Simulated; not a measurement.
The numbers below are computed, except where a source is named.
Ir3+, configuration [Kr] 4d10 4f14 5s1.5 5p6 5d6 5f0.5 (fractional occupations, a model configuration). Level of theory: scalar-relativistic Kohn-Sham, LDA (Slater exchange, Perdew-Wang correlation), spin-polarised, spherical densities, finite nucleus; open shells are filled with parallel spins first (spin-orbit coupling, left out, can overturn this in heavy ions); Fermi nuclear charge, rms radius 5.4032 fm (a radial shooting solver on a logarithmic mesh with Libxc functionals).

Unscreened Slater integrals over Kohn-Sham orbitals (cm^-1). They are taken over the spin-up orbitals. Empty in this configuration: 6s.

| integral | value |
|---|---|
| F0(5f,5f) | 52740 |
| F2(5f,5f) | 27175 |
| F4(5f,5f) | 17605 |
| F6(5f,5f) | 12840 |
| F0(5f,5d) | 67294 |
| F2(5f,5d) | 20168 |
| F4(5f,5d) | 10361 |
| G1(5f,5d) | 16240 |
| G3(5f,5d) | 9701.6 |
| G5(5f,5d) | 6776.9 |
| F0(5f,5p) | 68596 |
| F2(5f,5p) | 13932 |
| G2(5f,5p) | 5039.7 |
| G4(5f,5p) | 3387.9 |
| F0(5f,4f) | 70015 |
| F2(5f,4f) | 4945.2 |
| F4(5f,4f) | 1496.1 |
| F6(5f,4f) | 855.90 |
| G0(5f,4f) | 1168.7 |
| G2(5f,4f) | 1206.0 |
| G4(5f,4f) | 878.09 |
| G6(5f,4f) | 665.04 |
| F0(5f,6s) | 63083 |
| G3(5f,6s) | 19460 |
| F0(5d,5d) | 132120 |
| F2(5d,5d) | 69460 |
| F4(5d,5d) | 46293 |
| F0(5d,5p) | 149140 |
| F2(5d,5p) | 74576 |
| G1(5d,5p) | 89783 |
| G3(5d,5p) | 55760 |
| F0(5d,4f) | 169560 |
| F2(5d,4f) | 40764 |
| F4(5d,4f) | 19229 |
| G1(5d,4f) | 13971 |
| G3(5d,4f) | 12997 |
| G5(5d,4f) | 10354 |
| F0(5d,6s) | 98590 |
| G2(5d,6s) | 24102 |
| F0(5p,5p) | 176800 |
| F2(5p,5p) | 95486 |
| F0(5p,4f) | 217040 |
| F2(5p,4f) | 68468 |
| G2(5p,4f) | 27318 |
| G4(5p,4f) | 22822 |
| F0(5p,6s) | 103910 |
| G1(5p,6s) | 9153.1 |
| F0(4f,4f) | 376380 |
| F2(4f,4f) | 185190 |
| F4(4f,4f) | 117530 |
| F6(4f,4f) | 84944 |
| F0(4f,6s) | 111470 |
| G3(4f,6s) | 3898.9 |
| F0(6s,6s) | 85189 |

Derived for the open shells (J is the average intra-shell exchange parameter used in DFT+U). 5d: Racah B = F2/49 - 5 F4/441 = 892.7 cm^-1, C = 35 F4/441 = 3674 cm^-1, C/B = 4.12, F4/F2 = 0.666, J = (F2 + F4)/14 = 8268 cm^-1. 5f: F4/F2 = 0.648, F6/F2 = 0.472, J = (286 F2 + 195 F4 + 250 F6)/6435 = 2240 cm^-1.

The calculation behind this took 0.37 s of wall time on one thread (processor not recorded).
